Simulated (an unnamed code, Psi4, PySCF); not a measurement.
C₆H₇N, charge -1, doublet (typed; the unrestricted solution is spin-contaminated), geometry from GFN2-xTB (a state made from the parent by changing its charge; the spin is typed, not shown lowest) (in this run its highest filled SCF level lies above zero, so its values depend strongly on the basis, on diffuse functions most of all). Base run: MP2/STO-3G run with PySCF.

Input for PySCF:
```python
from pyscf import gto, scf, mp

mol = gto.M(
    atom='''
N     2.30611278   -0.37368377    0.31850955
C     0.90316781   -0.14061152    0.11221571
C     0.35524328    1.05773136    0.53014933
C    -1.07583796    1.26684553    0.37770631
C    -1.84035512    0.27071353   -0.19415680
C    -1.29183375   -0.92008430   -0.62417739
C     0.13891277   -1.13258749   -0.47328697
H     2.67176231   -0.99965113   -0.39248319
H     2.82005029    0.50174578    0.29534185
H     0.97376850    1.83035100    0.97826414
H    -1.51633033    2.20195286    0.71122039
H    -2.91550490    0.43071945   -0.31162941
H    -1.90147736   -1.69761168   -1.07526134
H     0.58915985   -2.06376258   -0.80572037
''',
    basis='sto-3g',
    charge=-1,
    spin=1,
    verbose=3,
)

mf = scf.UHF(mol)
mf.kernel()

pt = mp.MP2(mf)
pt.kernel()
print('E(MP2) = %.10f' % pt.e_tot)
```

The same geometry, method and basis name were run in the unnamed code and Psi4 and PySCF, at each program's defaults and at the settings that a row names. The base is PySCF at its defaults. Differences at the defaults can come from grids, fitting, cores and function types together.

```tsv
code and settings	ΔE vs base (mEh)	basis functions	E (Eh)	SCF cycles
PySCF, defaults (exact integrals, spherical functions, all electrons correlated)	0.000	42	-282.35084	15
Psi4, defaults (density fitting with its default set, spherical functions, all electrons correlated)	-0.721	42	-282.35156	17
unnamed code, defaults (factorised integrals, spherical functions, frozen core)	3.006	42	-282.34784	-
PySCF, frozen core	2.976	42	-282.34787	15
Psi4, exact integrals, spherical functions, frozen core	2.977	42	-282.34786	17
unnamed code, high accuracy, frozen core	2.977	42	-282.34786	-
```

Open shells are given as the SCF converged; they aren't shown to be the lowest states, and a large step between rows can be another state.
